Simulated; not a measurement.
System: CH9N3Si, net charge 0, singlet state. 
Structure (B3LYP-D3(BJ)/def2-TZVP minimum search):
SMILES: C[Si](N)(N)N
```xyz
14

Si    -0.0256     0.0040     0.0062
C      1.7285    -0.4524    -0.4638
N     -0.3742    -0.9184     1.4226
N     -0.9506    -0.1876    -1.4382
N     -0.3696     1.6165     0.4874
H      2.0719     0.1462    -1.3094
H      2.4105    -0.2831     0.3714
H      1.8104    -1.5053    -0.7493
H     -1.2672    -0.8307     1.8825
H     -0.0002    -1.8475     1.5325
H     -1.9374     0.0191    -1.4442
H     -0.7306    -0.9215    -2.0926
H     -0.0948     1.9508     1.3963
H     -0.4151     2.3569    -0.1931
```
Charge 0, spin multiplicity 1.

Computed values are from the program. Correlated levels leave the core frozen unless marked. Open shells are spin-unrestricted. Spin-orbit coupling is left out. No relativistic terms. CBS(X,Y): correlation extrapolated as X^-3; Hartree-Fock from the larger set. [CCSD(T)-MP2]/basis is that difference in the basis named.

**Question.** What is the total energy at RI-MP2/CBS(cc-pV(T+d)Z,cc-pV(Q+d)Z)+[CCSD(T)-MP2]/cc-pV(T+d)Z?

**Answer.** -496.7784 Eh.

**Question.** What is the dipole moment at CCSD(T)/aug-cc-pV(D+d)Z?

**Answer.** 0.75 D.

**Question.** What is the T1 diagnostic at CCSD/cc-pV(T+d)Z?

**Answer.** 0.009.

**Question.** What is the atomisation energy De at RI-MP2/CBS(cc-pV(T+d)Z,cc-pV(Q+d)Z)+[CCSD(T)-MP2]/cc-pV(T+d)Z?

**Answer.** 1224.5 kcal/mol.
